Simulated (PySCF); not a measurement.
Run record for `C(CC(C#C)=C=C)(C)=O`: PW91/6-31++G**, full TDDFT, 12 singlets.

Method: TDDFT PW91/6-31++G**, vertical, gas phase, core orbitals frozen in the response (PySCF 2.14.0, density-fitted response routines). Geometry: GFN2-xTB. The input is one job of a driver script: a line of settings, then coordinates in Å.

Command:
```bash
OMP_NUM_THREADS=1 python probes_run.py task.json out
```

Input:
```
{"job": {"kind": "uv", "xc": "PW91", "basis": "6-31++G**", "nstates": 12, "ntriplets": 5, "tda": false}, "charge": 0, "multiplicity": 1}
C      0.719896    -2.277574     1.397378
C      0.795173    -1.271533     0.745751
C      0.861818    -0.105172    -0.054545
C      1.695065     0.861593     0.236088
C      2.520235     1.818145     0.501738
C     -0.100272    -0.013089    -1.225169
C     -1.386148     0.593676    -0.689679
C     -2.322911    -0.395978    -0.051744
O     -1.607625     1.775695    -0.748219
H      0.666053    -3.150073     1.977037
H      3.518153     1.844461     0.091701
H      2.246934     2.635473     1.151011
H     -0.278648    -1.008013    -1.633057
H      0.318232     0.644283    -1.987738
H     -2.758630    -1.022359    -0.828921
H     -1.774525    -1.039745     0.633470
H     -3.119798     0.122239     0.474988
```

Output:
```
coarse grid: 14736 points
cycle   1  E = -384.5061133736  dE =  1.225e+00  |g| = 9.445e-01  |ddm| = 3.092e+01
cycle   2  E = -383.1250015531  dE =  1.381e+00  |g| = 2.542e+00  |ddm| = 4.545e+01
cycle   3  E = -384.6244679348  dE = -1.499e+00  |g| = 5.646e-01  |ddm| = 3.447e+01
cycle   4  E = -384.7077547307  dE = -8.329e-02  |g| = 1.375e-01  |ddm| = 1.093e+01
cycle   5  E = -384.7019952246  dE =  5.760e-03  |g| = 2.004e-01  |ddm| = 1.412e+00
cycle   6  E = -384.7125724739  dE = -1.058e-02  |g| = 2.508e-02  |ddm| = 5.923e-01
cycle   7  E = -384.7127028203  dE = -1.303e-04  |g| = 1.342e-02  |ddm| = 4.125e-01
cycle   8  E = -384.7127448763  dE = -4.206e-05  |g| = 4.685e-03  |ddm| = 5.430e-02
cycle   9  E = -384.7127501050  dE = -5.229e-06  |g| = 1.160e-03  |ddm| = 5.965e-02
final grid: 143848 points
cycle  10  E = -384.6146465177  dE = -4.203e-05  |g| = 1.462e-02  |ddm| = 1.033e+00
cycle  11  E = -384.6143980821  dE =  2.484e-04  |g| = 3.697e-02  |ddm| = 3.446e-01
cycle  12  E = -384.6146879159  dE = -2.898e-04  |g| = 7.009e-03  |ddm| = 1.571e-01
cycle  13  E = -384.6146986886  dE = -1.077e-05  |g| = 1.533e-03  |ddm| = 7.054e-02
cycle  14  E = -384.6146992089  dE = -5.203e-07  |g| = 5.666e-04  |ddm| = 9.381e-03
cycle  15  E = -384.6146992856  dE = -7.674e-08  |g| = 1.905e-04  |ddm| = 4.873e-03
cycle  16  E = -384.6146992949  dE = -9.219e-09  |g| = 6.295e-05  |ddm| = 1.093e-03
cycle  17  E = -384.6146992959  dE = -1.062e-09  |g| = 1.401e-05  |ddm| = 1.342e-03
cycle  18  E = -384.6146992960  dE = -4.525e-11  |g| = 4.072e-06  |ddm| = 2.624e-04
converged SCF energy = -384.6146992960

Static polarisability (au): isotropic 103.050, principal 69.404 98.858 140.887

Singlet excitations
state   eV       nm        f      main configurations
  1   3.7900    327.1   0.03087   H->L 0.91
  2   4.1044    302.1   0.00052   H->L+1 0.83, H-1->L 0.16
  3   4.3919    282.3   0.01684   H-1->L 0.50, H-1->L+1 0.25, H->L+2 0.12
  4   4.6664    265.7   0.01451   H->L+2 0.82, H-1->L+1 0.14
  5   4.9014    253.0   0.00302   H-2->L 0.89
  6   5.0241    246.8   0.02860   H->L+3 0.89
  7   5.0815    244.0   0.04032   H-1->L+2 0.41, H-1->L+1 0.19, H-3->L 0.10
  8   5.2214    237.5   0.03520   H-3->L 0.76
  9   5.3440    232.0   0.00242   H->L+4 0.96
 10   5.3792    230.5   0.02588   H-1->L+2 0.38, H-2->L+1 0.27, H-3->L 0.08
 11   5.5671    222.7   0.02785   H->L+5 0.42, H-1->L+3 0.31, H-2->L+1 0.17
 12   5.5767    222.3   0.00076   H->L+5 0.56, H-1->L+3 0.30, H-2->L+1 0.08

Triplet excitations (Tamm-Dancoff, eV): 3.2339 3.6221 3.9890 4.3777 4.4711
```

The SCF starts on a coarse grid where the log names one; the energy can jump when the final grid takes over, and dE then counts from the start density on the new grid. H and L stand for HOMO and LUMO; the number after each pair is its weight.

**Question.** Give the mean polarisability as a volume in Å³, and the ratio of the largest to the smallest principal value.

**Answer.** 103.050 au × 0.148185 = 15.27 Å³; 140.887/69.404 = 2.03.

**Question.** Give S1 in cm⁻¹ and kJ/mol.

**Answer.** 3.7900 eV × 8065.54 = 30568 cm⁻¹; × 96.485 = 365.7 kJ/mol.

In short: SCF converged in 18 cycles with 210 basis and 890 fitting functions; HOMO -5.64 eV, LUMO -2.11 eV; lowest singlet 3.79 eV; lowest triplet 3.23 eV (Tamm–Dancoff); mean polarisability 103.0 au.

All basis functions are spherical, in the Pople sets too.

The run took 33 s of wall time on an AMD EPYC 9R45 with one thread, shared host, and the process peaked at 0.73 GiB of memory.

Shape of the structure used: `[CH:1]#[C:2][C:3](=[C:4]=[CH2:5])[CH2:6][C:7]([CH3:8])=[O:9]`: C2–C3–C6–C7 87°, C3–C6–C7–C8 -84°.

One conformer stands for the species.
